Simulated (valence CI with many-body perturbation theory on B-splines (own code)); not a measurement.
## E1 transitions of Es⁸⁶⁺

Method: valence CI with perturbative core correlation (CI+MBPT): three valence electrons over a frozen Dirac-Fock core [Ne], radial functions for each j: 11 s, 11 p, 9 d, 7 f, 5 g, 2 h, 1 i, with the one-electron correlation potential Σ1, the two-electron term Σ2, the three-electron term Σ3, Breit, model QED; selected CI, second order for the rest (own B-spline code, finite nucleus).

No measured spectrum was set against this ion. As an estimate, large intervals hold to a few tenths of a per cent, small ones and those within an open d or f shell to about a per cent.

Lines 1 to 50 of 274 in falling wavelength, among levels below 35894 × 10³ cm⁻¹, chosen from the strongest by gf and those to the six lowest levels. Wavelengths and rates use the calculated energies. Electric multipoles are in the length gauge, E1 and E2 with the static RPA response of the core. Weak lines are less certain than strong ones. Lines between different terms over intervals too small for the method are left out, as are lines whose strength nearly cancels. The highest levels of a list are the least certain.

Levels are named by their leading jj configuration (3d3/2^4 stands for four electrons in 3d with j = 3/2), which in mixed levels can hold well under half, so a name can repeat and another be missing. Letters in brackets count levels of one name in rising energy.

```csv
λ vac (nm),Upper,Lower,A (s⁻¹),log gf,Branch %
5.427,(3s 3p1/2 3p3/2) J=3/2 [a],(3s^2 3p3/2) J=3/2,3.88e+09,-2.16,1.3
5.223,(3p1/2 3p3/2 3d5/2) J=9/2,(3s 3p3/2 3d5/2) J=7/2 [b],1.85e+10,-1.12,0.2
4.911,(3s 3p1/2 3d3/2) J=3/2 [a],(3s 3p1/2 3p3/2) J=3/2 [b],1.71e+09,-2.61,1.2
4.879,(3p1/2 3d3/2^2) J=5/2,(3s 3d3/2^2) J=3/2,2.61e+10,-1.25,0.3
4.841,(3s 3p1/2 3p3/2) J=5/2,(3s^2 3p3/2) J=3/2,3.47e+10,-1.14,95.8
4.821,(3s 3p1/2 3d5/2) J=7/2,(3s^2 3d5/2) J=5/2,5.05e+10,-0.85,4.4
4.665,(3s 3d3/2 3d5/2) J=7/2 [a],(3s 3p3/2 3d5/2) J=5/2 [b],2.80e+10,-1.14,0.1
4.650,(3p1/2 3d3/2^2) J=3/2,(3s 3d3/2^2) J=5/2,3.71e+10,-1.32,0.1
4.642,(3p1/2 3p3/2 3d3/2) J=7/2,(3s 3p3/2 3d3/2) J=5/2 [b],2.87e+10,-1.13,0.1
4.625,(3p1/2 3p3/2 3d5/2) J=9/2,(3s 3p3/2 3d5/2) J=7/2 [a],1.97e+10,-1.20,0.2
4.558,(3s 3p1/2 3d5/2) J=5/2 [b],(3s^2 3d5/2) J=5/2,4.07e+10,-1.12,3.2
4.533,(3p1/2 3p3/2 3d5/2) J=5/2 [a],(3s 3p3/2 3d5/2) J=3/2 [a],4.84e+10,-1.05,0.4
4.530,(3p1/2 3p3/2^2) J=1/2,(3s 3p3/2^2) J=1/2,7.76e+10,-1.32,0.2
4.528,(3p1/2 3p3/2 3d3/2) J=7/2,(3s 3p3/2 3d3/2) J=7/2,3.78e+10,-1.03,0.1
4.520,(3s 3p1/2 3d3/2) J=3/2 [a],(3s 3p1/2 3p3/2) J=5/2,5.60e+09,-2.16,3.8
4.490,(3s 3p1/2 3d5/2) J=3/2,(3s^2 3d5/2) J=5/2,5.60e+10,-1.17,2.1
4.486,(3s 3p1/2^2) J=1/2,(3s^2 3p1/2) J=1/2,8.96e+10,-1.27,100.0
4.461,(3s 3p1/2 3p3/2) J=3/2 [b],(3s^2 3p3/2) J=3/2,5.65e+10,-1.17,1.0
4.404,(3p1/2 3p3/2 3d5/2) J=3/2 [b],(3s 3p3/2 3d5/2) J=1/2,5.53e+10,-1.19,0.2
4.389,(3s 3p1/2 3d3/2) J=5/2,(3s 3p1/2 3p3/2) J=3/2 [b],2.52e+10,-1.36,40.4
4.388,(3p1/2^2 3p3/2) J=3/2,(3s 3p1/2 3p3/2) J=3/2 [b],7.90e+10,-1.04,2.1
4.343,(3p1/2^2 3d5/2) J=5/2,(3s 3p1/2 3d5/2) J=3/2,6.95e+10,-0.93,5.1
4.337,(3s 3p3/2 3d3/2) J=5/2 [a],(3s 3p3/2^2) J=5/2,4.82e+10,-1.09,0.4
4.307,(3p1/2 3p3/2 3d3/2) J=3/2 [a],(3p1/2 3p3/2^2) J=3/2,4.17e+10,-1.33,0.1
4.297,(3p1/2 3p3/2 3d5/2) J=3/2 [a],(3s 3p3/2 3d5/2) J=5/2 [a],8.59e+10,-1.02,0.4
4.282,(3p1/2 3p3/2 3d3/2) J=5/2 [a],(3s 3p3/2 3d3/2) J=5/2 [a],6.40e+10,-0.98,0.4
4.281,(3p1/2^2 3d5/2) J=5/2,(3s 3p1/2 3d5/2) J=5/2 [b],7.20e+10,-0.93,5.3
4.251,(3p1/2 3p3/2 3d5/2) J=5/2 [a],(3s 3p3/2 3d5/2) J=5/2 [a],4.67e+10,-1.12,0.3
4.244,(3p1/2 3p3/2 3d5/2) J=7/2 [b],(3s 3p3/2 3d5/2) J=7/2 [a],4.09e+10,-1.05,0.3
4.129,(3s 3p1/2 3p3/2) J=1/2,(3s^2 3p3/2) J=3/2,6.73e+10,-1.46,0.1
4.113,(3p1/2 3p3/2^2) J=3/2,(3s 3p3/2^2) J=5/2,1.09e+11,-0.96,0.3
4.107,(3p1/2 3p3/2 3d5/2) J=5/2 [b],(3s 3p3/2 3d5/2) J=7/2 [a],7.17e+10,-0.96,0.3
4.106,(3s 3p1/2 3d3/2) J=3/2 [a],(3s 3p1/2 3p3/2) J=3/2 [a],2.14e+10,-1.66,14.4
4.096,(3p1/2^2 3d3/2) J=3/2,(3p1/2^2 3p3/2) J=3/2,9.65e+10,-1.01,31.4
4.096,(3p1/2^2 3d3/2) J=3/2,(3s 3p1/2 3d3/2) J=5/2,1.47e+11,-0.83,47.9
4.074,(3p1/2 3p3/2 3d5/2) J=7/2 [a],(3s 3p3/2 3d5/2) J=9/2,1.03e+11,-0.69,0.4
4.074,(3s 3p1/2 3d3/2) J=5/2,(3s 3p1/2 3p3/2) J=5/2,1.83e+10,-1.56,29.3
4.073,(3p1/2^2 3p3/2) J=3/2,(3s 3p1/2 3p3/2) J=5/2,1.22e+11,-0.92,3.2
4.073,(3p1/2^2 3d5/2) J=5/2,(3s 3p1/2 3d5/2) J=7/2,1.35e+11,-0.70,9.9
4.067,(3p1/2 3p3/2 3d3/2) J=5/2 [b],(3s 3p3/2 3d3/2) J=7/2,1.08e+11,-0.79,0.2
4.042,(3p1/2 3d3/2^2) J=5/2,(3p1/2 3p3/2 3d3/2) J=5/2 [a],3.93e+10,-1.24,0.5
3.994,(3p1/2 3p3/2 3d5/2) J=9/2,(3s 3p3/2 3d5/2) J=9/2,7.21e+10,-0.76,0.7
3.908,(3p1/2 3d3/2^2) J=3/2,(3p1/2 3p3/2 3d3/2) J=5/2 [b],7.98e+10,-1.14,0.2
3.819,(3s 3p1/2 3d3/2) J=1/2,(3s 3p1/2 3p3/2) J=3/2 [b],5.85e+09,-2.59,0.0
3.735,(3s 3p1/2 3d3/2) J=5/2,(3s 3p1/2 3p3/2) J=3/2 [a],3.21e+07,-4.39,0.1
3.734,(3p1/2^2 3p3/2) J=3/2,(3s 3p1/2 3p3/2) J=3/2 [a],1.78e+10,-1.83,0.5
3.597,(3s 3p1/2 3d3/2) J=3/2 [b],(3s 3p1/2 3p3/2) J=3/2 [b],2.39e+09,-2.73,0.0
3.553,(3s^2 3d3/2) J=3/2,(3s^2 3p3/2) J=3/2,3.14e+08,-3.62,0.0
3.383,(3s 3p1/2 3d3/2) J=3/2 [b],(3s 3p1/2 3p3/2) J=5/2,2.80e+10,-1.72,0.0
3.314,(3s 3p1/2 3d3/2) J=1/2,(3s 3p1/2 3p3/2) J=3/2 [a],1.14e+10,-2.42,0.0
```

The run behind this needed 95 s on one thread of AMD EPYC 7B13 (Zen 3). The host was shared, so the time is rough.
